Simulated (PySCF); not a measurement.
Match each property card to its molecule.

Structures:
1. `OB1c2c(ccs2)C=NN1C(=O)N`
2. `C=C(CC)CC`
3. `C[O][Zr]([CH3])([CH3])[O]C`
4. `CCCCB(CCCC)CCCC`
5. `CC(C)(C)C1=CC=CN=C1`

Card P (geometry PBE0-D3(BJ)/def2-SVP):
* Rotational constants A, B, C: 3.825, 2.969, 1.971 GHz
* Static isotropic polarisability (PBE0/def2-SVPD): 75.7 au
* Vertical ionisation energy (ΔSCF PBE0/def2-SVPD): 9.03 eV
* 13C chemical shifts (computed TMS as zero) by class (GIAO B97-2/pcSseg-1): 157.6 (1 C), 114.3 (1 C), 30.9 (2 C), 14.6 (2 C) ppm
* Strongest line among the 10 lowest singlet transitions (TDDFT PBE0/def2-SVPD): S2 at 7.03 eV (176 nm, f = 0.359)
* HOMO energy (PBE0/def2-SVPD): -7.04 eV

Card Q (geometry PBE0-D3(BJ)/def2-SVP):
- Rotational constants A, B, C: 1.644, 0.499, 0.383 GHz
- Static isotropic polarisability (CAM-B3LYP/def2-SVPD): 130.5 au
- Isotropic shieldings of nuclei other than C and H, by class (GIAO PBE0/pcSseg-1): 75 (1 B), -74 (1 N), 53 (1 N), 169 (1 N), 41 (1 O), 204 (1 O), 253 (1 S) ppm
- HOMO energy (CAM-B3LYP/def2-SVPD): -8.19 eV
- Point group: Cs
- Lowest singlet excitation (TDDFT CAM-B3LYP/def2-SVPD): 4.79 eV (259 nm, f = 0.215)
- Lowest triplet excitation (Tamm–Dancoff) (TDA CAM-B3LYP/def2-SVPD): 3.26 eV

Card R (geometry PBE0-D3(BJ)/def2-SVP):
* Rotational constants A, B, C: 1.665, 1.183, 0.983 GHz
* Static isotropic polarisability (PBE0/def2-SVPD): 108.0 au
* HOMO energy (PBE0/def2-SVPD): -7.03 eV
* 13C chemical shifts (computed TMS as zero) by class (GIAO KT2/pcSseg-1 (def2-TZVP on Zr)): 64.5 (2 C), 29.2 (2 C) ppm
* Lowest triplet excitation (Tamm–Dancoff) (TDA PBE0/def2-SVPD): 4.49 eV

Card S (geometry PBE0-D3(BJ)/def2-SVP):
* Rotational constants A, B, C: 2.596, 0.964, 0.831 GHz
* Static isotropic polarisability (PBE0/def2-SVPD): 111.1 au
* HOMO energy (PBE0/def2-SVPD): -7.22 eV
* Lowest triplet excitation (Tamm–Dancoff) (TDA PBE0/def2-SVPD): 4.13 eV
* Vertical ionisation energy (ΔSCF PBE0/def2-SVPD): 9.05 eV
* Dipole moment (PBE0/def2-SVPD): 2.52 D
* Lowest singlet excitation (TDDFT PBE0/def2-SVPD): 4.83 eV (257 nm, f = 0.003)

Card T (geometry PBE0-D3(BJ)/def2-SVP):
* Rotational constants A, B, C: 0.564, 0.370, 0.251 GHz
* Static isotropic polarisability (PBE0/def2-SVPD): 163.1 au
* HOMO energy (PBE0/def2-SVPD): -7.78 eV
* Isotropic shieldings of nuclei other than C and H, by class (GIAO PBE0/pcSseg-1): 14 (1 B) ppm
* Strongest line among the 10 lowest singlet transitions (TDDFT PBE0/def2-SVPD): S6 at 7.65 eV (162 nm, f = 0.030)

Species are written as SMILES; each is one conformer at its optimised geometry, gas phase (atoms past krypton carry core potentials, spin–orbit coupling is left out). Electronic properties by PySCF. NMR classes are plain means over equivalent atoms (diastereotopic ones count apart unless rotation or inversion swaps them), as if these changed places fast.

**Question.** Which card belongs to which structure?

**Answer.** P = 2, Q = 1, R = 3, S = 5, T = 4. What ties each card to its structure:
- 1 (card Q), C6H6BN3O2S, monoisotopic mass 195.0 u, 13 heavy atoms: an asymmetric top with C = 0.383 GHz; polarisability 130.5 au for 100 electrons.
- 2 (card P), C6H12, monoisotopic mass 84.1 u, 6 heavy atoms: 6 C in 4 classes; the least shielded carbon (157.6 ppm) is a fully substituted alkene carbon; an asymmetric top with C = 1.971 GHz, the highest such constant on the cards; polarisability 75.7 au for 48 electrons.
- 3 (card R), C4H12O2Zr, monoisotopic mass 182.0 u, 7 heavy atoms: 4 C in 2 classes; the least shielded carbon (64.5 ppm) is a carbon bonded to O and 3 H; an asymmetric top with C = 0.983 GHz; polarisability 108.0 au for 92 electrons. NMR values of atoms bound to Zr lack the spin–orbit term that these neighbours bring.
- 4 (card T), C12H27B, monoisotopic mass 182.2 u, 13 heavy atoms: an asymmetric top with C = 0.251 GHz, the lowest such constant on the cards; polarisability 163.1 au for 104 electrons.
- 5 (card S), C9H13N, monoisotopic mass 135.1 u, 10 heavy atoms: an asymmetric top with C = 0.831 GHz; polarisability 111.1 au for 74 electrons; dipole 2.52 D.

Wall times: B97-2/pcSseg-1 NMR shielding (18 atoms), 28 s; PBE0/pcSseg-1 NMR shielding (2 runs, 19 to 40 atoms), 1.7 to 2.2 min each; KT2/pcSseg-1 Zr:def2-TZVP NMR shielding (19 atoms), 2.3 min; TDDFT CAM-B3LYP/def2-SVPD (19 atoms), 3.7 min; PBE0-D3(BJ)/def2-SVP geometry optimisation (5 runs, 18 to 40 atoms), 58 s to 15 min each; TDDFT PBE0/def2-SVPD (4 runs, 18 to 40 atoms), 1.9 to 6 min each. They ran on one thread of various AMD EPYC and Intel Xeon processors (where recorded). This isn't a like-for-like benchmark. Some hosts were shared with other jobs, which can slow a run.
